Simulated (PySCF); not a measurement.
Al(F)(Cl)2(OH2) (AlCl2FH2O), SMILES O.[Cl][Al]([F])[Cl] (of its parts, which are bonded in the computed structure), neutral, multiplicity 1. Atoms are numbered in the order given.

```xyz
7

Al     0.2571    -0.0860    -0.0809
F      1.7296    -0.8687    -0.2431
Cl    -0.1477     0.7975     1.8064
Cl    -0.5505     0.8054    -1.8033
O     -0.7270    -1.7563     0.2350
H     -1.1144    -1.7580     1.1278
H     -0.1085    -2.5056     0.1790
```
Charge 0, spin multiplicity 1.

Geometry optimised at B3LYP-D3(BJ)/def2-SVP. The structure was generated by enumeration; whether it is a known compound was not checked.

Two levels are set side by side: PBE/pcSseg-1 (PySCF) and PBE0/pcSseg-1 (PySCF). GIAO shifts against CFCl3 (¹⁹F), H2O (¹⁷O), HCl (³⁵Cl), TMS (¹H) at the same level; non-relativistic, no solvent, atoms listed together averaged. Without spin–orbit terms, shifts of atoms bonded to Cl or Br come out too high at both levels. Differences are taken from unrounded values.

| quantity | PBE0 |
|---|---|
| δ(¹⁹F) of F2 (ppm) | -174.5 |
| δ(¹⁷O) of O5 (ppm) | 53.5 |

### Question
What does PBE give, and how far is it from PBE0? (Estimate from the structure and the level; the computed values follow.)

### Answer

```tsv
quantity	PBE	PBE minus PBE0
δ(¹⁹F) of F2 (ppm)	-188.6	-14.0
δ(¹⁷O) of O5 (ppm)	59.7	6.1
```

Rough cost on one machine, each run with all the roots and properties that it gave: PBE0 against PBE within a factor of 2.
